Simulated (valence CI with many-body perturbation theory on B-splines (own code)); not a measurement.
## Forbidden lines of Bk48+

Calculated by valence CI with perturbative core correlation (CI+MBPT): three valence electrons over a frozen Dirac-Fock core [Kr] 4d10, a basis of 7 s, 7 p, 7 d, 7 f, 4 g, 2 h functions for each j, with the one-electron correlation potential Σ1 (screened to all orders), the two-electron term Σ2, the three-electron term Σ3, Breit, model QED; selected single and double excitations, second order for the rest, scaled by the run's own slope (own B-spline code, finite nucleus).

No measured spectrum was set against this ion. As an estimate, large intervals hold to a few tenths of a per cent, small ones and those within an open d or f shell to about a per cent. The list stops below the first excitations out of the core.

Lines 51 to 100 of 120 in falling wavelength, among levels below 2136800 cm⁻¹, chosen from the decays that carry over 1 % of a level's rate. Wavelengths and rates use the calculated energies. S is in atomic units (e²a₀⁴ for E2 and M2, e²a₀⁶ for E3), for M1 in squared Bohr magnetons. Weak lines are less certain than strong ones. Lines between different terms over intervals too small for the method are left out, as are lines whose strength nearly cancels. The highest levels of a list are the least certain.

Levels are named by their leading jj configuration (3d3/2^4 stands for four electrons in 3d with j = 3/2), which in mixed levels can hold well under half, so a name can repeat and another be missing. Letters in brackets count levels of one name in rising energy.

| λ vac (Å) | Upper | Lower | Type | A (s⁻¹) | S (a.u.) |
| --- | --- | --- | --- | --- | --- |
| 667.5 | (4f5/2^2 4f7/2) J=5/2 [b] | (4f5/2^3) J=5/2 | M1 | 3.26e+04 | 2.15e+00 |
| 666.3 | (4f5/2 4f7/2^2) J=7/2 [a] | (4f5/2^2 4f7/2) J=7/2 [a] | M1 | 2.00e+04 | 1.76e+00 |
| 665.1 | (4f5/2^2 4f7/2) J=3/2 [b] | (4f5/2^3) J=5/2 | M1 | 1.88e+04 | 8.22e-01 |
| 664.8 | (4f5/2 4f7/2^2) J=1/2 | (4f5/2^2 4f7/2) J=3/2 [b] | M1 | 5.58e+04 | 1.22e+00 |
| 659.7 | (4f5/2 4f7/2^2) J=1/2 | (4f5/2^2 4f7/2) J=1/2 | M1 | 7.31e+03 | 1.56e-01 |
| 651.4 | (4f5/2 4f7/2^2) J=7/2 [a] | (4f5/2^2 4f7/2) J=5/2 [a] | M1 | 6.58e+04 | 5.39e+00 |
| 645.7 | (4f5/2 4f7/2^2) J=5/2 [a] | (4f5/2^2 4f7/2) J=7/2 [b] | M1 | 9.85e+03 | 5.90e-01 |
| 642.0 | (4f5/2 4f7/2^2) J=13/2 [b] | (4f5/2^2 4f7/2) J=11/2 [b] | M1 | 1.65e+04 | 2.27e+00 |
| 636.3 | (4f5/2 4f7/2^2) J=15/2 | (4f5/2^2 4f7/2) J=13/2 | M1 | 3.72e+04 | 5.68e+00 |
| 630.9 | (4f5/2 4f7/2^2) J=9/2 [b] | (4f5/2^2 4f7/2) J=7/2 [b] | M1 | 7.18e+04 | 6.69e+00 |
| 624.9 | (4f5/2 4f7/2^2) J=11/2 [a] | (4f5/2^2 4f7/2) J=13/2 | M1 | 5.81e+03 | 6.30e-01 |
| 620.4 | (4f7/2^3) J=9/2 | (4f5/2^2 4f7/2) J=7/2 [c] | M1 | 1.48e+04 | 1.31e+00 |
| 605.6 | (4f5/2 4f7/2^2) J=3/2 [a] | (4f5/2^2 4f7/2) J=3/2 [a] | M1 | 9.19e+04 | 3.03e+00 |
| 604.1 | (4f5/2^2 4f7/2) J=7/2 [c] | (4f5/2^2 4f7/2) J=7/2 [a] | M1 | 6.59e+03 | 4.31e-01 |
| 597.3 | (4f5/2 4f7/2^2) J=3/2 [a] | (4f5/2^2 4f7/2) J=5/2 [a] | M1 | 1.40e+04 | 4.43e-01 |
| 593.1 | (4f5/2 4f7/2^2) J=3/2 [b] | (4f5/2^2 4f7/2) J=3/2 [b] | M1 | 3.14e+04 | 9.73e-01 |
| 591.8 | (4f5/2^2 4f7/2) J=7/2 [c] | (4f5/2^2 4f7/2) J=5/2 [a] | M1 | 9.82e+03 | 6.04e-01 |
| 591.3 | (4f5/2 4f7/2^2) J=3/2 [b] | (4f5/2^2 4f7/2) J=5/2 [b] | M1 | 1.71e+04 | 5.23e-01 |
| 589.1 | (4f5/2 4f7/2^2) J=3/2 [b] | (4f5/2^2 4f7/2) J=1/2 | M1 | 6.16e+04 | 1.87e+00 |
| 585.9 | (4f5/2 4f7/2^2) J=9/2 [a] | (4f5/2^2 4f7/2) J=9/2 [a] | M1 | 8.15e+04 | 6.08e+00 |
| 579.3 | (4f5/2 4f7/2^2) J=13/2 [a] | (4f5/2^2 4f7/2) J=11/2 [a] | M1 | 1.34e+05 | 1.36e+01 |
| 579.0 | (4f7/2^3) J=9/2 | (4f5/2 4f7/2^2) J=11/2 [a] | M1 | 1.85e+04 | 1.33e+00 |
| 566.1 | (4f7/2^3) J=9/2 | (4f5/2 4f7/2^2) J=7/2 [a] | M1 | 4.50e+04 | 3.02e+00 |
| 564.8 | (4f5/2 4f7/2^2) J=7/2 [a] | (4f5/2^2 4f7/2) J=9/2 [a] | M1 | 1.56e+03 | 8.36e-02 |
| 561.1 | (4f5/2^2 4f7/2) J=9/2 [a] | (4f5/2^3) J=9/2 | M1 | 5.72e+04 | 3.75e+00 |
| 552.6 | (4f5/2 4f7/2^2) J=5/2 [b] | (4f5/2^2 4f7/2) J=3/2 [b] | M1 | 3.12e+04 | 1.17e+00 |
| 552.5 | (4f5/2 4f7/2^2) J=11/2 [a] | (4f5/2^2 4f7/2) J=9/2 [a] | M1 | 4.56e+04 | 3.42e+00 |
| 550.9 | (4f5/2 4f7/2^2) J=5/2 [b] | (4f5/2^2 4f7/2) J=5/2 [b] | M1 | 6.58e+04 | 2.45e+00 |
| 549.6 | (4f5/2 4f7/2^2) J=13/2 [b] | (4f5/2^2 4f7/2) J=15/2 | M1 | 6.43e+03 | 5.54e-01 |
| 546.9 | (4f5/2 4f7/2^2) J=5/2 [a] | (4f5/2^2 4f7/2) J=7/2 [a] | M1 | 2.29e+04 | 8.34e-01 |
| 546.4 | (4f7/2^3) J=9/2 | (4f5/2 4f7/2^2) J=9/2 [a] | M1 | 6.08e+04 | 3.67e+00 |
| 543.6 | (4f5/2 4f7/2^2) J=5/2 [a] | (4f5/2^2 4f7/2) J=3/2 [a] | M1 | 2.42e+04 | 8.64e-01 |
| 537.9 | (4f7/2^3) J=15/2 | (4f5/2 4f7/2^2) J=13/2 [a] | M1 | 1.09e+05 | 1.01e+01 |
| 536.8 | (4f5/2 4f7/2^2) J=5/2 [a] | (4f5/2^2 4f7/2) J=5/2 [a] | M1 | 9.07e+03 | 3.12e-01 |
| 536.3 | (4f5/2 4f7/2^2) J=9/2 [b] | (4f5/2^2 4f7/2) J=7/2 [a] | M1 | 6.23e+03 | 3.56e-01 |
| 527.5 | (4f5/2 4f7/2^2) J=17/2 | (4f5/2^2 4f7/2) J=15/2 | M1 | 3.70e+04 | 3.62e+00 |
| 527.4 | (4f5/2^2 4f7/2) J=1/2 | (4f5/2^3) J=3/2 | M1 | 4.37e+04 | 4.75e-01 |
| 525.6 | (4f5/2^2 4f7/2) J=5/2 [b] | (4f5/2^3) J=3/2 | M1 | 2.50e+04 | 8.08e-01 |
| 524.2 | (4f5/2^2 4f7/2) J=3/2 [b] | (4f5/2^3) J=3/2 | M1 | 9.92e+02 | 2.12e-02 |
| 507.3 | (4f5/2 4f7/2^2) J=9/2 [c] | (4f5/2^2 4f7/2) J=9/2 [b] | M1 | 1.59e+04 | 7.67e-01 |
| 498.6 | (4f5/2 4f7/2^2) J=1/2 | (4f5/2^2 4f7/2) J=3/2 [a] | M1 | 5.92e+03 | 5.44e-02 |
| 495.0 | (4f5/2 4f7/2^2) J=5/2 [b] | (4f5/2^2 4f7/2) J=7/2 [b] | M1 | 3.03e+04 | 8.17e-01 |
| 489.1 | (4f5/2 4f7/2^2) J=9/2 [a] | (4f5/2^2 4f7/2) J=11/2 [a] | M1 | 1.45e+04 | 6.28e-01 |
| 487.3 | (4f5/2^2 4f7/2) J=7/2 [a] | (4f5/2^3) J=9/2 | M1 | 1.35e+04 | 4.63e-01 |
| 486.8 | (4f5/2 4f7/2^2) J=11/2 [b] | (4f5/2^2 4f7/2) J=13/2 | M1 | 5.97e+03 | 3.07e-01 |
| 481.9 | (4f5/2 4f7/2^2) J=7/2 [b] | (4f5/2^2 4f7/2) J=5/2 [b] | M1 | 5.14e+04 | 1.71e+00 |
| 471.0 | (4f5/2 4f7/2^2) J=13/2 [b] | (4f5/2^2 4f7/2) J=13/2 | M1 | 1.70e+04 | 9.21e-01 |
| 465.6 | (4f5/2 4f7/2^2) J=11/2 [a] | (4f5/2^2 4f7/2) J=11/2 [a] | M1 | 1.66e+04 | 7.45e-01 |
| 460.2 | (4f5/2 4f7/2^2) J=9/2 [c] | (4f5/2^2 4f7/2) J=11/2 [b] | M1 | 2.30e+04 | 8.31e-01 |
| 459.6 | (4f5/2 4f7/2^2) J=7/2 [c] | (4f5/2^2 4f7/2) J=9/2 [b] | M1 | 3.95e+04 | 1.14e+00 |

The calculation behind this took 53 s (wall time) on one thread of Intel Xeon at 2.3 GHz. The host was shared, so the time is rough.
